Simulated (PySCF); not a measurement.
B(Me)2(SiH3) (C2H9BSi), SMILES [SiH3]B(C)C.

The structure is a stationary point at PBE0-D3(BJ)/def2-SVP. This is a generated structure with no PubChem entry under its InChIKey; it may be hypothetical.

Two levels are set side by side: PBE/def2-TZVP (PySCF) and ωB97X/def2-TZVP (PySCF). Same geometry, gas phase. Differences are taken from unrounded values.

```
quantity                     ωB97X
---------------------------  -----
orbital gap (eV)             10.86
highest occupied level (eV)  -9.95
lowest empty level (eV)       0.91
dipole moment (D)             1.38
mean polarisability (bohr³)   68.2
```

Question: What does PBE give, and how far is it from ωB97X? (An estimate is asked for; the answer gives what the named calculation found.)

Answer: 
```tsv
quantity	PBE	PBE minus ωB97X
orbital gap (eV)	4.12	-6.75
highest occupied level (eV)	-6.41	3.54
lowest empty level (eV)	-2.29	-3.20
dipole moment (D)	1.43	0.05
mean polarisability (bohr³)	72.5	4.3
```

Without exact exchange PBE keeps part of each electron's self-repulsion, which lifts occupied levels and narrows the gap. PBE's more diffuse valence density responds more strongly to a field. Differences between two approximate levels are no errors against the true value.

Rough cost on one machine, each run with all the roots and properties that it gave: ωB97X against PBE within a factor of 2.
